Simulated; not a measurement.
Reactions of `C=C[CH2][In]([F])[Cl]`.

Isolated molecules relaxed with PBE0-D4/def2-TZVP; ΔE leaves out vibrations. CBS: MP2 limit from def2 TZ/QZ plus the TZ coupled-cluster correction, frozen cores. This one scheme is used for every species. Functionals use def2-TZVPP. Triplets are unrestricted, without spin–orbit coupling. Elements past krypton have def2 core potentials. For In outer-core shells are correlated without core-valence functions, which leaves a few kJ/mol of doubt a bond. Each species was taken in one conformer, which may not be the lowest.

```
                                                                 reaction  HF/CBS(def2) (kcal/mol)  r2SCAN-D4 (kcal/mol)
           `C=C[CH2][In]([F])[Cl]` + `BNB` → `BN(B)CC=C` + `[F][InH][Cl]`                     11.9                  13.4
              `C=C[CH2][In]([F])[Cl]` + H–F → `[F][In]([F])[Cl]` + `C=CC`                    -18.5                 -11.6
            `C=C[CH2][In]([F])[Cl]` + CH₄ → `C[CH2][In]([F])[Cl]` + `C=C`                      3.6                   6.7
      `C=C[CH2][In]([F])[Cl]` → `C=[CH][In]([F])[Cl]` + `[CH2]` (triplet)                     68.6                 101.2
             `C=C[CH2][In]([F])[Cl]` + HCl → `[F][In]([Cl])[Cl]` + `C=CC`                    -34.2                 -25.9
                 `C=C[CH2][In]([F])[Cl]` + H₂ → `C=C[CH2][InH][Cl]` + H–F                      7.6                  10.6
         `C=C[CH2][In]([F])[Cl]` + CH₃OH → `C=COC` + `[CH3][In]([F])[Cl]`                     -1.6                  -2.2
                   `C=C[CH2][In]([F])[Cl]` + H₂ → `[F][InH][Cl]` + `C=CC`                    -16.8                  -7.9
`C=C[CH2][In]([F])[Cl]` + `CC(C)C` → `C=CC(C)(C)C` + `[CH3][In]([F])[Cl]`                     -1.7                  -2.7
              `C=C[CH2][In]([F])[Cl]` + H₂ → `[CH3][In]([F])[Cl]` + `C=C`                    -20.5                 -12.8
```

**Question.** Give the CCSD(T)/CBS values in the same order. (An estimate is asked.)

**Answer.** The program gave: 14.9, -8.4, 6.0, 106.7, -24.0, 9.6, 1.6, -6.0, -2.9, -12.7 kcal/mol.

Largest T1 diagnostic: 0.016, for `[F][In]([F])[Cl]`.

Wall times of runs on species here (2 to 18 atoms): PBE0-D4/def2-TZVPP single point (21 runs), 0.05 to 4.5 s each on 2 to 4 threads, plus one NVIDIA H100 GPU for 2 of the runs; PBE0-D4/def2-TZVP vibrational analysis (20 runs), 0.15 s to 4 min each on 2 to 4 threads, plus one NVIDIA H100 GPU for one of the runs. They ran on various AMD EPYC, Arm Neoverse and Intel Xeon processors (where recorded). Some hosts and some GPUs were shared with other jobs. The program was a development build.
